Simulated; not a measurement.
Reactions of `BSB`.

Calculated with an electronic-structure code (gas phase, PBE0-D4/def2-TZVP geometries, no zero-point term in ΔE). CBS: MP2 limit from def2 TZ/QZ plus the TZ coupled-cluster correction, frozen cores. This one scheme is used for every species. DFT in def2-TZVPP. def2 core potentials past Kr. For Te outer-core shells are correlated without core-valence functions, which leaves a few kJ/mol of doubt a bond. One conformer a species, not always the lowest.

| reaction | CCSD(T)/CBS(def2) (eV) |
| --- | --- |
| `BSB` + H₂Te → `B[TeH]` + `BS` | -0.14 |
| `BSB` + `C1[SiH2][SiH2]1` → `BC1[SiH2][SiH2]1` + `BS` | 0.08 |
| `BSB` + `OCO` → `BOCO` + `BS` | -0.73 |
| `BSB` + `CO[SiH2]N` → `BN[SiH2]OC` + `BS` | -0.68 |
| `BSB` + `O[SiH](O)[SiH3]` → `BO[SiH](O)[SiH3]` + `BS` | ? |
| `BSB` + `CC(=N)N` → `BCC(=N)N` + `BS` | 0.68 |
| `BSB` + `OB1CO1` → `BOB1CO1` + `BS` | -0.52 |
| `BSB` + `Cl[SiH]1N[SiH2]1` → `BN1[SiH2][SiH]1Cl` + `BS` | ? |
| `BSB` + `C[SiH2]O` → `BO[SiH2]C` + `BS` | ? |
| `BSB` + `CC=O` → `BCC=O` + `BS` | 0.64 |

**Question.** Fill in the missing values. (An estimate is asked.)

**Answer.** The program gave: `BSB` + `O[SiH](O)[SiH3]` → `BO[SiH](O)[SiH3]` + `BS`: -0.72 eV; `BSB` + `Cl[SiH]1N[SiH2]1` → `BN1[SiH2][SiH]1Cl` + `BS`: -0.49 eV; `BSB` + `C[SiH2]O` → `BO[SiH2]C` + `BS`: -0.76 eV.

Largest T1 diagnostic: 0.015, for `B[TeH]`.

Wall times of runs on species here (3 to 13 atoms): PBE0-D4/def2-TZVPP single point (22 runs), 0.25 to 4.5 s each on 2 to 4 threads; PBE0-D4/def2-TZVP vibrational analysis (17 runs), 1.5 s to 3.1 min each on 2 to 4 threads, plus one NVIDIA H100 GPU for one of the runs. They ran on various AMD EPYC, Arm Neoverse and Intel Xeon processors (where recorded). Some hosts and some GPUs were shared with other jobs. The program was a development build.
